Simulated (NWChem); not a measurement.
|  | SMILES | formula | geometry optimised at |
|---|---|---|---|
| A | Cl[Si]I | SiICl, singlet | PBE0/def2-SVP |
| B | [F][Sn][I] | SnIF, singlet | PBE0/def2-SVP |
| C | [GeH][I] | GeHI, singlet | PBE0/def2-SVP |
| D | [OH][Sb]([OH])[F] | SbH2O2F | PBE0/def2-SVP |

Question: Rank by static isotropic polarisability, lowest first, as NWChem gives it at B3LYP/def2-SVPD; def2 core potentials past Kr. Flexible species stand in one conformer each, which need not be the lowest.

Answer: D (47.6 bohr³), C (73.6 bohr³), B (80.2 bohr³), A (83.4 bohr³)
